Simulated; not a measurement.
C4H16Al2N2, singlet, geometry from GFN2-xTB (such geometries of metal compounds can be far from the true shape); CCSD(T)/STO-3G.

The input:
Input:
```yaml
crystal:
  periodic: [false, false, false]
  atoms:
    - {symbol: Al, position_ang: [1.41999425, -0.02261340, -0.00045873]}
    - {symbol: Al, position_ang: [-1.41999376, 0.02261442, 0.00124696]}
    - {symbol: N, position_ang: [0.02183753, 1.37092001, 0.00856248]}
    - {symbol: H, position_ang: [0.03125546, 1.99269043, -0.79727496]}
    - {symbol: H, position_ang: [0.03199127, 1.97767975, 0.82587488]}
    - {symbol: C, position_ang: [2.29981865, -0.03430635, 1.78384906]}
    - {symbol: H, position_ang: [2.93402873, -0.91561744, 1.92127778]}
    - {symbol: H, position_ang: [1.60313821, -0.02211417, 2.62896166]}
    - {symbol: H, position_ang: [2.96177468, 0.82671796, 1.91901442]}
    - {symbol: C, position_ang: [2.27213763, -0.03851841, -1.79793000]}
    - {symbol: H, position_ang: [2.90380829, -0.92021690, -1.94420669]}
    - {symbol: H, position_ang: [2.93155613, 0.82223706, -1.94647020]}
    - {symbol: H, position_ang: [1.56088360, -0.02827392, -2.63079715]}
    - {symbol: N, position_ang: [-0.02182468, -1.37089334, 0.01212420]}
    - {symbol: H, position_ang: [-0.03224267, -1.99473936, -0.79209514]}
    - {symbol: H, position_ang: [-0.03096214, -1.97554378, 0.83101026]}
    - {symbol: C, position_ang: [-2.29760094, 0.03890920, 1.78661025]}
    - {symbol: H, position_ang: [-2.95938717, -0.82176269, 1.92481735]}
    - {symbol: H, position_ang: [-2.93164122, 0.92057270, 1.92255399]}
    - {symbol: H, position_ang: [-1.59987118, 0.02889489, 2.63088537]}
    - {symbol: C, position_ang: [-2.27436942, 0.03388634, -1.79519938]}
    - {symbol: H, position_ang: [-2.93397056, -0.82724819, -1.94070053]}
    - {symbol: H, position_ang: [-1.56415056, 0.02149337, -2.62892027]}
    - {symbol: H, position_ang: [-2.90622272, 0.91520577, -1.94296405]}
basis:
  gaussian:
    orbitals: STO-3G
magnetization: {spin_polarized: false}
correlation: {method: ccsd_t}
```

The log (banner, timings and long lists left out):

```
Functional definition: HF
829 factors; integrals over basis functions are off by at most 6.5e-5 eV
mean field evaluation 1: about -20263.6873 eV, gradient 2.3e1 eV
mean field evaluation 2: about -20263.9240 eV, gradient 2.3e1 eV
mean field evaluation 4: about -20265.9219 eV, gradient 1.7e0 eV
mean field evaluation 8: about -20265.9322 eV, gradient 4.3e-6 eV
mean field evaluation 16: about -20265.7071 eV, gradient 3.7e-2 eV
mean field -20265.93218435 eV, -744.7592710327 hartree, gradient 2.2e-6 eV, S^2 0.000000; 0 other end points of the search recorded, 0 dependent functions left out
16 core orbitals not correlated
reference -20265.93218435 eV, -744.7592710327 hartree; 24, 24 occupied and 24, 24 virtual orbitals, 829 factors
second order -10.02444421 eV of doubles, -0.00000000 eV of singles
cycle   1  -11.98010778 eV  change    -2.0e0 eV  update   1.1e-1
cycle   2  -12.91911208 eV  change   -9.4e-1 eV  update   3.9e-2
cycle   3  -12.99694321 eV  change   -7.8e-2 eV  update   7.0e-3
cycle   4  -13.00680600 eV  change   -9.9e-3 eV  update   2.1e-3
cycle   5  -13.00699666 eV  change   -1.9e-4 eV  update   4.3e-4
cycle   6  -13.00694470 eV  change    5.2e-5 eV  update   9.2e-5
cycle   7  -13.00696064 eV  change   -1.6e-5 eV  update   2.3e-5
perturbative correction -0.12682858 eV, -0.0046608642 hartree
Total energy: -20279.06597357 eV, -745.2419288839 hartree
```
